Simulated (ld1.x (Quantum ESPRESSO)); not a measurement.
## PBEsol PAW dataset for Sn (Z = 50), scalar-relativistic all-electron reference.

Sn (Z = 50), PAW, made with ld1.x (Quantum ESPRESSO) 7.5 (PBEsol, scalar-relativistic). Core [Kr] 4d10, reference 5s2 5p2. Waves: 5s (bound): rcut 1.70, rcutus 2.25 bohr; 5s channel at 1.25 Ry: rcut 1.70, rcutus 2.25 bohr; 5p (bound): rcut 1.85, rcutus 2.40 bohr; 5p channel at 3.15 Ry: rcut 1.85, rcutus 2.40 bohr; 5d channel at 0.35 Ry: rcut 1.55, rcutus 2.00 bohr. Local part: all-electron potential smoothed inside 1.95 bohr (lloc = -1). Core correction: a·sin(br)/r model core, default radius (core density twice the valence density). Augmentation charge: PSQ, radius 1.25 bohr.

All-electron outer shells of the reference configuration (PBEsol, scalar-relativistic, ld1.x):

```
shell  level (eV)  outermost node (bohr)  outermost maximum (bohr)
   4p      -89.56                   0.41                      0.79
   4d      -25.79                   0.39                      0.88
   5s      -10.59                   0.98                      2.01
   5p       -3.71                   1.09                      2.55
```

Question: Is a potential produced?

Answer: No. ld1.x (Quantum ESPRESSO) 7.5 stopped with "new_paw_hamiltonian: negative rho": the spherical valence density built from the smooth waves and the augmentation charge turned negative at some radius.

Run time: the run behind this lasted 0.18 s of wall time on one thread (processor not recorded).
